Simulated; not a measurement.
Program: an electronic-structure code.

Basis-set series for C₂H₆BN (`BN=CC`). Charge 0, multiplicity 1. The geometry is a stationary point of PBE0-D4/def2-TZVP.

| functional | basis | functions | energy (Eh) | HOMO (eV) | LUMO (eV) |
| --- | --- | --- | --- | --- | --- |
| PBE0-D4 | def2-SVP | 86 | -159.11454 | -7.69 | -0.37 |
| PBE0-D4 | def2-QZVPP | 408 | -159.29705 | -7.72 | -0.50 |
| ωB97M-V | def2-SVP | 86 | -159.21966 | -10.00 | 1.88 |
| ωB97M-V | def2-QZVPP | 408 | -159.41160 | -10.04 | 1.50 |

Question: Give the rows for def2-TZVPP. (An estimate is asked.)

Answer: The calculation gave: 
| functional | basis | functions | energy (Eh) | HOMO (eV) | LUMO (eV) |
| --- | --- | --- | --- | --- | --- |
| PBE0-D4 | def2-TZVPP | 208 | -159.28787 | -7.71 | -0.46 |
| ωB97M-V | def2-TZVPP | 208 | -159.40293 | -10.03 | 1.73 |

Positive LUMOs are unbound and depend on the basis.

Wall-clock times of runs on this molecule (10 atoms): PBE0-D4/def2-SVP single point, 0.9 s; PBE0-D4/def2-TZVP vibrational analysis, 1.7 min. They ran on 2 threads of Arm Neoverse V2. The hosts were shared, so the times are rough. The program was a development build.
